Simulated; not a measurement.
Results at the PBE0-D4/def2-TZVP geometry: size of the dipole moment (B3LYP/def2-TZVPP) 0.96 D; HOMO energy (PBE/def2-TZVPP) -5.54 eV; LUMO energy (PBE0/def2-TZVPP) -0.41 eV.

Each molecule was computed in one conformer, which needn't be the lowest.

Task: Which molecule gave them?
A. `BC(C)F`
B. `F[C@H]1C[Si@@H]1Cl`
C. `SC[SiH2][SbH2]`
D. `[CH3][Sb]([SiH3])[SH]`

Result: C. The others give `F[C@H]1C[Si@@H]1Cl`: 1.14, -6.00, 0.02; `[CH3][Sb]([SiH3])[SH]`: 1.87, -5.85, -1.10; `BC(C)F`: 1.83, -7.09, -1.71.

B3LYP here is the variant with VWN-RPA as its local correlation; programs differ in this.

Wall-clock time of a run on species here: PBE0-D4/def2-TZVP vibrational analysis, 99 s. It ran on 2 threads of Arm Neoverse V2. Shared host; development build.
